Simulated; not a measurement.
The structure below was handed to an optimiser as a first guess. [WH5]+, start shape: square pyramidal.

```xyz
6

W      0.0000     0.0000    -0.0569
H      0.0000     0.0000     1.9716
H      1.9842     0.0000    -0.4787
H      0.0000     1.9842    -0.4787
H     -1.9842     0.0000    -0.4787
H      0.0000    -1.9842    -0.4787
```
Charge +1, spin multiplicity 1.

Method: CCSD(T)/def2-TZVP with def2 ECPs, restricted, no frozen orbitals as run.

After 7 energy evaluations the energy has fallen by 413.2 kJ/mol and the intended bonds are there, in a shape that is five-coordinate with largest angles of 121° and 121°. The end point (C4v): saddle of order 2, 278i, 278i cm⁻¹. The lowest imaginary mode moves mainly H4, H6. The symmetry of the start probably held the run here.
Pushed off the saddle, the structure relaxes by a further 10.21 kJ/mol and now the bonds are those of the previous point, in a shape that is five-coordinate with largest angles of 120° and 120° (now against before: sorted bond angles differing by up to 31°). The end point (C2v): minimum.

Final distances W1–H2 1.699 Å, W1–H3 1.699 Å, W1–H4 1.675 Å, W1–H5 1.655 Å, W1–H6 1.675 Å; angles at W1 58, 58, 106, 106, 106, 106, 115, 120, 120, 120°.

Frozen orbitals beyond the core potentials: 0. Spin–orbit coupling is left out, which matters for heavy atoms. Bonds are judged by distance (1.2 times the sum of covalent radii, 1.32 for bridging hydrogen, 1.5 where pieces are held stiffly; atoms across a flat four-ring of two O, N, S or halogen bridges, and doubly bridged s-block atoms, are not joined).
